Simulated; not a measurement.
Reactions of `[NH2][AlH][Br]`.

Calculated with an electronic-structure code (gas phase, PBE0-D4/def2-TZVP geometries, no zero-point term in ΔE). CCSD(T)/CBS adds triple-zeta CCSD(T) − MP2 to the extrapolated MP2 energy (def2 sets, frozen cores). This one scheme is used for every species, atoms too. Functionals use def2-TZVPP. B3LYP here is the variant with VWN-RPA as its local correlation; programs differ in this. Open shells (•) are unrestricted, without spin–orbit coupling. Spin–orbit coupling would lower the free atoms: a little for F; clearly for Br. Bonds to Br are less sure, by a few kJ/mol each and by 10 to 20 or more in all where they break to atoms, as the def2 sets lack core-valence functions. Scalar relativity is left out up to krypton. One conformer a species, not always the lowest. Close contacts that the SMILES don't draw, and that count in the energies: Br···Al 2.84 Å in `[NH2][AlH][CH2]Br`.

```json
{"reaction": "`[NH2][AlH][Br]` + HBr → `[Br][AlH][Br]` + NH₃", "CCSD(T)/def2-SVP (kJ/mol)": "-59", "ωB97M-V (kJ/mol)": "-63", "MP2/CBS(def2) (kJ/mol)": "-70", "B3LYP-D4 (kJ/mol)": "-61", "CCSD(T)/CBS(def2) (kJ/mol)": "-66"}
{"reaction": "`[NH2][AlH][Br]` + `BS` → `B[S][AlH][NH2]` + HBr", "CCSD(T)/def2-SVP (kJ/mol)": "70", "ωB97M-V (kJ/mol)": "70", "MP2/CBS(def2) (kJ/mol)": "68", "B3LYP-D4 (kJ/mol)": "68", "CCSD(T)/CBS(def2) (kJ/mol)": "68"}
{"reaction": "`[NH2][AlH][Br]` → `[NH2][AlH]`• + Br•", "CCSD(T)/def2-SVP (kJ/mol)": "432", "ωB97M-V (kJ/mol)": "462", "MP2/CBS(def2) (kJ/mol)": "485", "B3LYP-D4 (kJ/mol)": "441", "CCSD(T)/CBS(def2) (kJ/mol)": "470"}
{"reaction": "`[NH2][AlH][Br]` + H₂S → `[SH][AlH][Br]` + NH₃", "CCSD(T)/def2-SVP (kJ/mol)": "-14", "ωB97M-V (kJ/mol)": "-17", "MP2/CBS(def2) (kJ/mol)": "-22", "B3LYP-D4 (kJ/mol)": "-17", "CCSD(T)/CBS(def2) (kJ/mol)": "-20"}
{"reaction": "`[NH2][AlH][Br]` + H₂O → `[NH2][AlH][OH]` + HBr", "CCSD(T)/def2-SVP (kJ/mol)": "28", "ωB97M-V (kJ/mol)": "32", "MP2/CBS(def2) (kJ/mol)": "38", "B3LYP-D4 (kJ/mol)": "28", "CCSD(T)/CBS(def2) (kJ/mol)": "36"}
{"reaction": "`[NH2][AlH][Br]` + F• → `[NH2][Al][Br]`• + H–F", "CCSD(T)/def2-SVP (kJ/mol)": "-179", "ωB97M-V (kJ/mol)": "-202", "MP2/CBS(def2) (kJ/mol)": "-252", "B3LYP-D4 (kJ/mol)": "-213", "CCSD(T)/CBS(def2) (kJ/mol)": "-220"}
{"reaction": "`[NH2][AlH][Br]` → `[NH2][Al][Br]`• + H•", "CCSD(T)/def2-SVP (kJ/mol)": "360", "ωB97M-V (kJ/mol)": "379", "MP2/CBS(def2) (kJ/mol)": "361", "B3LYP-D4 (kJ/mol)": "366", "CCSD(T)/CBS(def2) (kJ/mol)": "375"}
{"reaction": "`[NH2][AlH][Br]` + `CBr` → `[NH2][AlH][CH2]Br` + HBr", "CCSD(T)/def2-SVP (kJ/mol)": "163", "ωB97M-V (kJ/mol)": "163", "MP2/CBS(def2) (kJ/mol)": "170", "B3LYP-D4 (kJ/mol)": "163", "CCSD(T)/CBS(def2) (kJ/mol)": "165"}
```

Largest T1 diagnostic: 0.015, for `BS`.

Wall times of runs on species here (2 to 9 atoms): CCSD(T)/def2-SVP single point (15 runs), 0.15 to 5.5 s each; PBE0-D4/def2-TZVPP single point (15 runs), 0.15 to 3.8 s each; B97M-V/def2-TZVPP single point (15 runs), 0.45 to 10 s each; wB97M-V/def2-TZVPP single point (15 runs), 0.55 to 13 s each; PBE0-D4/def2-TZVP relaxation (15 runs), 0.6 to 63 s each; PBE0-D4/def2-TZVP vibrational analysis (15 runs), 0.8 s to 2 min each. They ran on 2 to 4 threads of AMD EPYC 7R13 or Arm Neoverse V2 (where recorded). Some hosts were shared, and the program was a development build.
